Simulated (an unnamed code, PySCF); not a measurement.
This singlet lies 1.72 eV below the relaxed triplet at the level composite: frozen-core CCSD(T) with HF/cc-pVQZ and the correlation energy extrapolated as X^-3 from cc-pVTZ and cc-pVQZ, plus CCSDT(Q) minus CCSD(T) in cc-pVDZ // PBE0-D3(BJ)/def2-TZVP (unnamed code).

All values below come from PySCF with PBE0-D3(BJ)/def2-TZVP.

```python
import json, numpy as np
from pyscf import gto, dft
from fastk import lowrank_exchange
atoms = """
O     -0.685969    -0.362692    -0.051524
Si     0.580613     0.696139     0.092896
H     -1.551299     0.052698    -0.005619
H      1.656654    -0.386144    -0.035753
"""
def scf(charge, spin, dm0=None):
    mol = gto.M(atom=atoms, basis='def2-tzvp', ecp={}, charge=charge, spin=spin, verbose=4, max_memory=1680)
    mf = dft.KS(mol, xc='pbe0').density_fit(auxbasis="def2-universal-jkfit")
    mf.disp = 'd3bj'
    mf.grids.level = 3
    mf.conv_tol = 1e-8
    mf.max_cycle = 60
    mf.kernel(dm0)
    if not mf.converged:
        mf = mf.newton().run(mf.mo_coeff, mf.mo_occ).undo_soscf()
    return mf
mf = scf(0, 0)
lowrank_exchange(mf)  # same exchange matrices as the stock routine, built faster for response steps
e, occ = np.ravel(mf.mo_energy), np.ravel(mf.mo_occ)
ev = 27.211386245988
occupied, empty = np.sort(e[occ > 0]) * ev, np.sort(e[occ == 0]) * ev
print("highest occupied levels (eV):", np.round(occupied[-6:], 3))
print("lowest empty levels (eV):", np.round(empty[:6], 3))
res = dict(converged=bool(mf.converged), energy=mf.e_tot, dispersion=float(mf.get_dispersion()) if mf.do_disp() else 0.0, nlc=bool(mf.do_nlc()), nao=mf.mol.nao, cycles=mf.cycles,
           occupied=occupied[-8:].tolist(), empty=empty[:8].tolist(), dipole=mf.dip_moment().tolist(), s2=float(mf.spin_square()[0]),
           mulliken=mf.mulliken_pop(verbose=3)[1].tolist(), meta_lowdin=mf.mulliken_meta(verbose=3)[1].tolist())
mf.grids = dft.gen_grid.Grids(mf.mol).set(level=1).build()  # coarser grid for the response steps
res["stable_to_uks"] = bool(mf.stability(internal=False, external=True, return_status=True)[3])
json.dump(res, open("result.json", "w"))
```

Output (fastk is a local helper that only speeds up exchange builds; the second block of atomic charges is the meta-Löwdin one):

```
nuclear repulsion = 50.3010229063374
number of shells = 32
number of NR pGTOs = 125
number of NR cGTOs = 80
basis = def2-tzvp
ecp = {}

******** <class 'pyscf.df.df_jk.DFRKS'> ********
method = DFRKS
initial guess = minao
damping factor = 0
level_shift factor = 0
DIIS = <class 'pyscf.scf.diis.CDIIS'>
diis_start_cycle = 1
diis_space = 8
diis_damp = 0
SCF conv_tol = 1e-08
SCF conv_tol_grad = None
SCF max_cycles = 60
direct_scf = False
XC library pyscf.dft.libxc version 7.1.2
    S. Lehtola, C. Steigemann, M. J. T. Oliveira, and M. A. L. Marques,  SoftwareX 7, 1–5 (2018)
XC functionals = pbe0
    C. Adamo and V. Barone,  J. Chem. Phys. 110, 6158 (1999)
    M. Ernzerhof and G. E. Scuseria,  J. Chem. Phys. 110, 5029 (1999)
radial grids:
    Treutler-Ahlrichs [JCP 102, 346 (1995); DOI:10.1063/1.469408] (M4) radial grids

becke partition: Becke, JCP 88, 2547 (1988); DOI:10.1063/1.454033
grids dens level: 3
symmetrized grids: False
small_rho_cutoff = 0
Initial guess from minao.
tot grids = 52880
******** <class 'pyscf.df.df.DF'> ********
auxbasis = def2-universal-jkfit
Calc dispersion correction with DFTD3.
Parameters: xc=pbe0, version=d3bj, atm=False
init E= -365.714826332158
  HOMO = -0.233907874140201  LUMO = -0.110224706686289  gap/eV = 3.36559
cycle= 1 E= -365.646514119229  delta_E= 0.0683  |g|= 0.721  |ddm|= 1.49
  HOMO = -0.186739511279395  LUMO = -0.0552777106315574  gap/eV = 3.57726
cycle= 2 E= -365.305707029091  delta_E= 0.341  |g|= 1.47  |ddm|= 1.05
  HOMO = -0.230649865002327  LUMO = -0.0738476416770766  gap/eV = 4.26681
cycle= 3 E= -365.73943833145  delta_E= -0.434  |g|= 0.0844  |ddm|= 0.773
  HOMO = -0.239691525937822  LUMO = -0.0777635164160415  gap/eV = 4.40629
cycle= 4 E= -365.741329215869  delta_E= -0.00189  |g|= 0.0219  |ddm|= 0.094
  HOMO = -0.238008051429951  LUMO = -0.0756261231786723  gap/eV = 4.41864
cycle= 5 E= -365.741458882874  delta_E= -0.00013  |g|= 0.00348  |ddm|= 0.0233
  HOMO = -0.237721268169707  LUMO = -0.0754885542280874  gap/eV = 4.41458
cycle= 6 E= -365.741462016275  delta_E= -3.13e-06  |g|= 0.000369  |ddm|= 0.00307
  HOMO = -0.237769057995827  LUMO = -0.0755300930094691  gap/eV = 4.41475
cycle= 7 E= -365.741462054708  delta_E= -3.84e-08  |g|= 0.000119  |ddm|= 0.000714
  HOMO = -0.237759542225731  LUMO = -0.075517201941679  gap/eV = 4.41484
cycle= 8 E= -365.741462058474  delta_E= -3.77e-09  |g|= 3.99e-05  |ddm|= 0.000158
  HOMO = -0.237765414438208  LUMO = -0.0755233486755813  gap/eV = 4.41483
Extra cycle  E= -365.74146205835  delta_E= 1.25e-10  |g|= 5.01e-05  |ddm|= 7.18e-05
converged SCF energy = -365.74146205835
highest occupied levels (eV): [-28.549 -15.771 -12.005 -10.736 -10.375  -6.47 ]
lowest empty levels (eV): [-2.055  0.036  2.128  2.286  4.541  5.473]
Calc dispersion correction with DFTD3.
Parameters: xc=pbe0, version=d3bj, atm=False
Dipole moment(X, Y, Z, Debye): -1.11218,  0.58524,  0.06552
 ** Mulliken atomic charges  **
charge of    0O =     -0.45932
charge of    1Si =      0.18258
charge of    2H =      0.32714
charge of    3H =     -0.05040
 ** Mulliken atomic charges  **
charge of    0O =     -0.68785
charge of    1Si =      0.45131
charge of    2H =      0.35286
charge of    3H =     -0.11632
tot grids = 16536
rhf_real2complex: lowest eigs of H = [0.0925181  0.17922182 0.24386785]
<class 'pyscf.df.df_jk.DFRKS'> wavefunction is stable in the real -> complex stability analysis
rhf_external: lowest eigs of H = [0.02559308 0.11655995 0.17787913]
<class 'pyscf.df.df_jk.DFRKS'> wavefunction is stable in the RHF/RKS -> UHF/UKS stability analysis
```

Cost: around 7 core-seconds (rough).
